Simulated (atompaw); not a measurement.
**Reading a pseudo-wave (uranium)**

Columns: radius, all-electron u(r) and pseudo u(r) of the 7p shell (level -1.19 eV) of uranium in the configuration [Xe] 4f14 5d10 5f2.5 6s2 6p6 6d1.5 7s2 7p0; PBE, scalar-relativistic, PAW (atompaw) scheme, atompaw 4.2.0.5.

```tsv
r (bohr)	all-electron	pseudo
0.115	0.0563	-0.0002
0.231	-0.0691	-0.0006
0.346	-0.0396	-0.0014
0.462	0.0665	-0.0024
0.577	0.1172	-0.0038
0.692	0.0983	-0.0054
0.808	0.0370	-0.0074
0.923	-0.0360	-0.0094
1.038	-0.1019	-0.0116
1.154	-0.1520	-0.0137
1.269	-0.1825	-0.0155
1.385	-0.1949	-0.0168
1.500	-0.1915	-0.0170
1.615	-0.1756	-0.0158
1.731	-0.1498	-0.0124
1.846	-0.1174	-0.0062
1.962	-0.0802	0.0036
2.077	-0.0407	0.0176
2.192	-0.0001	0.0365
2.308	0.0410	0.0606
2.423	0.0808	0.0894
2.538	0.1193	0.1219
2.654	0.1563	0.1566
2.769	0.1909	0.1909
2.885	0.2236	0.2236
3.000	0.2537	0.2537
```

(1) How many radial nodes do the two functions have?

(2) Is the pseudo-wave norm-conserving?

Results:

(1) The all-electron 7p function has n − l − 1 = 5 (the table is too coarse to show those close to the nucleus); the pseudo-wave has 1, since 1 lower shell of the same l stays in the valence.

(2) No, it belongs to a PAW set: the norm inside the radius is not constrained, and the difference is carried by the augmentation charge.

The atompaw run behind this took 27 s of wall time on one thread (processor not recorded).
